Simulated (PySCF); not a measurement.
How methods differ on the ionisation energy of Pa(88+)

Pa(88+) [He] 2s1 [2s1/2^1, M_J = 1/2] → Pa(89+) 1s2, as a difference of total energies. Computed with PySCF 2.14 in an even-tempered Gaussian basis (16 s from 90 bohr⁻², ratio 2.4; 13 p from 120 bohr⁻², ratio 2.4; 5 d from 360 bohr⁻², ratio 2.6; 4 f from 540 bohr⁻², ratio 2.6), with the two-component X2C-1e Hamiltonian. Correlated levels: nothing frozen; the 22 highest virtual spinors dropped. "Screened" scales the spin-orbit matrix elements by Boettger's factors to mimic the two-electron term; Breit and QED terms are absent.

```
                    method  ionisation energy (eV)
 GHF (screened spin-orbit)                 32027.3
GMP2 (screened spin-orbit)                 32027.6
```

For this ion Breit and QED terms and the two-electron picture change, all absent here, outweigh the correlation shift from GHF to GMP2.

For comparison: 31971.6 ± 0.6 eV (theoretical estimate listed by NIST; NIST Atomic Spectra Database, ionization energies).
